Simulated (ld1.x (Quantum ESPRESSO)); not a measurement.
# Po, ultrasoft: configuration errors across variants

| Item | Value |
| --- | --- |
| Element | Po |
| Generator | ld1.x (Quantum ESPRESSO) 7.5 |
| Type | ultrasoft |
| Functional | LDA (PZ) |
| Relativity | scalar-relativistic |
| Frozen core | [Xe] 4f14 5d10 |
| Valence charge | 6 |
| Reference configuration | 6s2 6p4 |
| Partial waves | 6s (bound): rcut 1.70, rcutus 2.05 bohr; 6s channel at 1.9 Ry: rcut 1.70, rcutus 2.05 bohr; 6p (bound): rcut 1.70, rcutus 1.90 bohr; 6p channel at 0.85 Ry: rcut 1.70, rcutus 1.90 bohr |
| Local potential | all-electron potential smoothed inside 1.70 bohr (lloc = -2) |
| Core correction | Bessel-smoothed model core inside 1.60 bohr |
| Augmentation charge | built from norm-conserving waves at rcut, not smoothed further |

All-electron excitation energies from the reference (eV): (1) 6s2 6p2 26.717; (2) 6s2 6p1 52.592; (3) 6s1 6p4 21.676.

The overlap operator is not positive definite (basis up to 400 Ry) in “local potential all-electron potential smoothed inside 0.76 bohr (lloc = -2)”. Such files are unfit for use, however small their errors in these radial tests.

Tests that are not counted but printed errors over 1 eV. “base”: 6s2 6p3 (solver errors, printed error -124 eV).

4 further variants failed, have other tests or too few solved ones, and are left out.

A true bound ghost makes a file unfit for plane-wave use even where its test errors are small: the radial tests pick states by their node count and pass the ghost by. Where a test does run into it, the solver fails or the error is huge.

Errors AE − PS in meV (a dash: test not solved or not reliable):

```csv
change,(1),(2),(3),bound ghosts
base,-82,-215,-87,d
local potential all-electron potential smoothed inside 1.90 bohr (lloc = -2),-64,-203,-52,d
core correction Bessel-smoothed model core inside 2.36 bohr,–,–,–,d
type TM semilocal; waves now 6p (bound): rc 1.90 bohr; 6s (bound): rc 2.05 bohr; local potential the s channel,-46,-157,-41,none
local potential all-electron potential smoothed inside 0.76 bohr (lloc = -2),-66,-207,-54,"p, d (s not tested, overlap not positive)"
"waves 6s (bound): rcut 1.70, rcutus 2.84 bohr; 6s channel at 1.9 Ry: rcut 1.70, rcutus 2.84 bohr",–,–,–,d
```

Task: Give the same row for: wave 6s channel at 1.9 Ry: rcut 1.70, rcutus 2.05 bohr becomes 6s channel at -0.88 Ry: rcut 1.70, rcutus 2.05 bohr.

Result: –, –, –; bound ghosts: d.

Timing: 7 timed runs behind this needed 0.67 to 1.6 s of wall time each (median 1.4 s), on one thread (processor not recorded).
